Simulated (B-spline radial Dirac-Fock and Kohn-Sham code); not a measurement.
EELS cross sections of the Po N2 (4p1/2) edge

System: neutral polonium, configuration [Xe] 4f14 5d10 6s2 6p4. The computed values come from a radial B-spline solver: the first Born approximation with generalised oscillator strengths from a Dirac-Hartree-Slater potential (longitudinal and transverse terms; continuum final states only, so no white lines or fine structure). The edge is taken at 851.0 eV (tabulated value).

Input file task.json (cfg lists n, l and occupation; rrms is the nuclear radius in fm):

```json
{"items": [{
  "Z": 84,
  "q": 0,
  "cfg": [[1, 0, 2], [2, 0, 2], [2, 1, 6], [3, 0, 2], [3, 1, 6], [3, 2, 10], [4, 0, 2], [4, 1, 6], [4, 2, 10], [4, 3, 14], [5, 0, 2], [5, 1, 6], [5, 2, 10], [6, 0, 2], [6, 1, 4]],
  "A": 209,
  "rrms": 5.5628,
  "do": "eels",
  "beams": [[60, 10], [60, 50], [60, 100], [100, 5], [100, 20], [100, 50], [100, 100], [120, 5], [120, 10], [120, 50], [200, 5], [300, 20], [300, 50], [300, 100]],
  "edges": {"N2": 851.0}
}]}
```

Command: `python xray2_run.py task.json out`

Edge shape dσ/dE in barn per eV:

```
E − edge (eV)  60 kV, 10 mrad  100 kV, 5 mrad  300 kV, 20 mrad
            1           0.413           0.209            0.725
            3           0.451           0.230            0.778
            6           0.476           0.243            0.816
           10           0.483           0.246            0.834
           15           0.480           0.243            0.840
           20           0.471           0.238            0.833
           30           0.455           0.230            0.814
           40           0.443           0.223            0.799
           50           0.433           0.218            0.786
           65           0.418           0.210            0.770
           80           0.403           0.202            0.756
          100           0.383           0.191            0.739
          125           0.359           0.178            0.718
          150           0.337           0.167            0.698
          200           0.298           0.146            0.658
          250           0.264           0.128            0.616
          300           0.233           0.112            0.573
```

For the first setting the maximum lies 10 eV above the edge. The intensity 300 eV above the edge is 48 % of the maximum.
